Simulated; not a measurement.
Input:

Input:
```yaml
crystal:
  periodic: [false, false, false]
  atoms:
    - {symbol: C, position_ang: [-2.59850535, 0.14921332, 0.20336652]}
    - {symbol: C, position_ang: [-1.48370442, -0.45916244, 0.96782383]}
    - {symbol: C, position_ang: [-0.44130161, -1.18120059, 0.11131329]}
    - {symbol: S, position_ang: [0.39121401, -0.15713573, -1.14403551]}
    - {symbol: C, position_ang: [1.19670197, 1.11599209, -0.11981925]}
    - {symbol: C, position_ang: [2.24996898, 0.59045408, 0.84460124]}
    - {symbol: H, position_ang: [-2.46558169, 0.42683390, -0.83240280]}
    - {symbol: H, position_ang: [-3.51428695, 0.43240812, 0.70299263]}
    - {symbol: H, position_ang: [-0.97374383, 0.30479275, 1.57607038]}
    - {symbol: H, position_ang: [-1.87568069, -1.17360871, 1.70266940]}
    - {symbol: H, position_ang: [0.30848997, -1.65304724, 0.74690025]}
    - {symbol: H, position_ang: [-0.91625474, -1.97294047, -0.47047259]}
    - {symbol: H, position_ang: [1.64755504, 1.78766558, -0.85212877]}
    - {symbol: H, position_ang: [0.43194070, 1.68999061, 0.40567968]}
    - {symbol: H, position_ang: [1.81122422, -0.06483902, 1.59824292]}
    - {symbol: H, position_ang: [2.73120998, 1.41896530, 1.37035946]}
    - {symbol: H, position_ang: [3.01674626, 0.02617236, 0.31294354]}
basis:
  gaussian:
    orbitals: 6-31G
magnetization: {spin_polarized: true, initial_magnetization: 1}
correlation: {method: ccsd_t, electrons: outside_noble_gas}
```

Task: Which total energy does the run end on?

Result: -593.66893 Eh (CCSD(T)/6-31G). The basis has 80 functions.

It need not be the lowest isomer of its formula.
